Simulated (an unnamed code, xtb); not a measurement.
PBE against PBE0 for C2H4OSi (SMILES OC1=C[SiH2]1), multiplicity 1. Each level is taken at its own relaxed geometries (xtb for GFN2-xTB; the unnamed code for the rest; where no basis is named, def2-TZVP; correlated levels with the program's default frozen cores; DFT functionals carry a dispersion term only where D3 is named).

The structure compared is the lowest at PBE0 among those that both levels reach and that pass the checks made (modes over 15 cm⁻¹, clear bonding, no singlet with degenerate open orbitals and, where defined, T1 under 0.022 for singlets or 0.03 for open shells and <S²> within 0.1 of the pure value). Its geometry at PBE0:

```xyz
8

O      1.4284    -1.2891     0.4761
C      0.3986    -0.4788     0.2152
C     -0.8846    -0.4531     0.5705
Si    -0.4680     0.9348    -0.5104
H      2.2078    -0.9586     0.0211
H     -1.5560    -1.0462     1.1759
H     -0.2801     2.3183    -0.0013
H     -0.8461     0.9727    -1.9472
```
Charge 0, spin multiplicity 1.

```
quantity                                                                                                        GFN2-xTB    PBE   PBE0    MP2  PBE − PBE0
--------------------------------------------------------------------------------------------------------------  --------  -----  -----  -----  ----------
OC1=C[SiH2]1 (Cs) above OC1=C[SiH2]1 (Cs) [another conformation, H–O–C–Si torsions 180° against 0°] (kcal/mol)      -1.7    0.7    0.6    0.4        +0.1
mean C–C bond (Å)                                                                                                  1.342  1.341  1.332  1.342      +0.009
mean C–H bond (Å)                                                                                                  1.074  1.089  1.081  1.081      +0.007
mean C–Si bond (Å)                                                                                                 1.861  1.826  1.809  1.816      +0.017
mean O–C bond (Å)                                                                                                  1.347  1.351  1.336  1.348      +0.015
mean O–H bond (Å)                                                                                                  0.964  0.973  0.961  0.966      +0.012
mean Si–H bond (Å)                                                                                                 1.457  1.496  1.486  1.477      +0.010
highest mode (cm⁻¹)                                                                                                 3511   3686   3860   3809        -174
harmonic zero-point energy (kcal/mol)                                                                              30.92  31.63  32.92  33.02       -1.29
```

Energy differences are electronic, without zero-point terms. The ab initio and DFT runs are restricted. MP2 started from a stationary point reached with PBE0/def2-TZVP. Only some starts were tried; other isomers or loose complexes may lie lower. Modes are matched by rank, not by symmetry. 

PBE0 is itself an approximate functional, so these are differences between two approximations. Differences are taken before rounding.
Bonds are judged by distance (1.2 times the sum of covalent radii, 1.32 for bridging hydrogen, 1.5 where pieces are held stiffly; atoms across a flat four-ring of two O, N, S or halogen bridges, and doubly bridged s-block atoms, are not joined).
